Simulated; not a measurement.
Values are calculated unless marked as measured or tabulated.
Ionisation ladder of samarium, from Sm44+ to Sm61+. Each ion is in the ground configuration listed by NIST, and IE = E(next ion) - E(this ion), with E = 0 for the bare nucleus. Level of theory: non-relativistic Kohn-Sham, PBE, spin-polarised, spherical densities, point nucleus; open shells are filled with parallel spins first (spin-orbit coupling, left out, can overturn this in heavy ions); relativity is left out, which matters for an element this heavy (a radial shooting solver on a logarithmic mesh with Libxc functionals).

species	configuration	E (hartree)	IE, Delta-SCF (eV)	<r> HOMO (bohr)	IE, NIST (eV)	kind	error (eV)
Sm44+	[Ar]	-8338.1702	3638.5	0.236	3669	theory	-30.5
Sm45+	[Ne] 3s2 3p5	-8204.4580	3731.9	0.235	3766	theory	-34.1
Sm46+	[Ne] 3s2 3p4	-8067.3139	3823.9	0.234	3873	theory	-49.1
Sm47+	[Ne] 3s2 3p3	-7926.7873	3946.2	0.232	3971	theory	-24.8
Sm48+	[Ne] 3s2 3p2	-7781.7671	4042.1	0.231	4227	theory	-184.9
Sm49+	[Ne] 3s2 3p1	-7633.2218	4136.6	0.230	4337	theory	-200.4
Sm50+	[Ne] 3s2	-7481.2042	4331.8	0.242	4548	theory	-216.2
Sm51+	[Ne] 3s1	-7322.0139	4432.1	0.240	4655	theory	-222.9
Sm52+	[Ne]	-7159.1380	10431.4	0.0867	10494	theory	-62.6
Sm53+	[He] 2s2 2p5	-6775.7925	10687.7	0.0862	10762	theory	-74.3
Sm54+	[He] 2s2 2p4	-6383.0277	10939.6	0.0856	11060	theory	-120.4
Sm55+	[He] 2s2 2p3	-5981.0041	11282.8	0.0848	11337	theory	-54.2
Sm56+	[He] 2s2 2p2	-5566.3672	11547.7	0.0843	12264	theory	-716.3
Sm57+	[He] 2s2 2p1	-5141.9988	11807.8	0.0838	12588	theory	-780.2
Sm58+	[He] 2s2	-4708.0719	12168.7	0.0992	12992	theory	-823.3
Sm59+	[He] 2s1	-4260.8786	12415.7	0.0987	13262.9	theory	-847.2
Sm60+	[He]	-3804.6102	51239	0.0244	53986.1	theory	-2746.8
Sm61+	1s1	-1921.6001	52289	0.0242	55214.3	theory	-2924.9

Reference values: NIST Atomic Spectra Database (exp. = measured, semi-emp. = semi-empirical, theory = theoretical value adopted there). The ionisation energy per charge of the ion left behind rises most, in proportion, at Sm60+ ([He]), from 206.93 to 839.99 eV. Relativity is left out here, which matters for elements this heavy. Open shells are spherical and high-spin; term and fine-structure splittings are not resolved.

Cost: 18 timed runs behind this took 0.05 to 0.14 s of wall time each (median 0.1 s), on one thread (processor not recorded).
